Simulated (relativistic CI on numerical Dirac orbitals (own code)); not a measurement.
# Hs XXXVI: q coefficients and field-shift factors

Calculated at this level of theory: Dirac-Coulomb-Breit CI, KLI orbitals optimised for each configuration, derivatives by finite differences, unscaled Slater integrals, QED left out (own radial code, finite nucleus).

Configurations in the expansion (outside the closed core [Kr] 4d10 4f14): 5s²5p⁶5d⁵, 5s²5p⁶5d⁴5f, 5s²5p⁴5d⁷, 5s²5p⁶5d⁴6s, 5s5p⁶5d⁶, 5s²5p⁶5d³6s², 5p⁶5d⁷, 5p⁶5d⁵6s². Levels of other configurations are missing.

With x = (α/α₀)² − 1 an excitation energy changes as ω = ω₀ + qx; K = 2q/ω₀ is the relative enhancement. Terms are leading LS components, so labels can repeat. The field-shift factor is F = δν/δ⟨r²⟩ for the transition from the lowest level.

Lowest level 5s²5p⁶5d⁵ ²D5/2.

| Level | ω₀ (cm⁻¹) | q (cm⁻¹) | K | F (GHz/fm²) |
| --- | --- | --- | --- | --- |
| 5s²5p⁶5d⁵ ⁶S5/2 | 216409 | 254400 | 2.35 | 74.3 |
| 5s²5p⁶5d⁵ ⁴G7/2 | 247647 | 251800 | 2.03 | 74.4 |
| 5s²5p⁶5d⁵ ⁴D3/2 | 249506 | 253200 | 2.03 | 72.3 |
| 5s²5p⁶5d⁵ ²H11/2 | 256299 | 250400 | 1.95 | 77.3 |
| 5s²5p⁶5d⁵ ²G9/2 | 267600 | 253100 | 1.89 | 76.2 |
| 5s²5p⁶5d⁵ ²D5/2 | 275021 | 255200 | 1.86 | 77.4 |
| 5s²5p⁶5d⁵ ⁴P1/2 | 283857 | 262000 | 1.85 | 76.2 |
| 5s²5p⁶5d⁵ ²F7/2 | 286238 | 253500 | 1.77 | 73.7 |
| 5s²5p⁶5d⁵ ²D3/2 | 328507 | 262100 | 1.6 | 82.2 |
| 5s²5p⁶5d⁵ ⁶S5/2 | 458856 | 505100 | 2.2 | 144 |
| 5s²5p⁶5d⁵ ⁴D7/2 | 484016 | 507100 | 2.1 | 146 |
| 5s²5p⁶5d⁵ ⁴G11/2 | 490279 | 505100 | 2.06 | 150 |
| 5s²5p⁶5d⁵ ⁴G9/2 | 492844 | 505800 | 2.05 | 147 |

At this charge energies of transitions that change n are usually good to better than 1 %, and those within a shell (Δn = 0) to a few per cent. Terms inside the open d or f shell come out 10 to 20 % too wide with unscaled integrals.
